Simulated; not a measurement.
Polarisability of the plutonium ion Pu2+, [Rn] 5f6, at imaginary frequency. All-electron calculation, scalar-relativistic Kohn-Sham, LB94 model potential, spin-polarised, spherical densities, finite nucleus; open shells are filled with parallel spins first (spin-orbit coupling, left out, can overturn this in heavy ions); Fermi nuclear charge, rms radius 5.8948 fm. Program: a radial shooting solver on a logarithmic mesh with Libxc functionals. Response by self-consistent Sternheimer equations with the Hartree and adiabatic LDA kernel, the relativistic mass of each level held fixed and spin-orbit coupling left out.

w (hartree),alpha1(iw) (bohr^3)
0.00266,14.96
0.0143,14.90
0.0360,14.59
0.0697,13.76
0.118,12.44
0.186,11.03
0.280,9.806
0.413,8.687
0.605,7.431
0.892,5.894
1.35,4.168
2.12,2.543
3.59,1.289
6.94,0.4903
17.5,0.1110

Static values: alpha1 = 14.96 bohr^3 (2.217 angstrom^3; uncoupled 39.17).

Cost: the run behind this needed 2.2 s on one thread (processor not recorded).
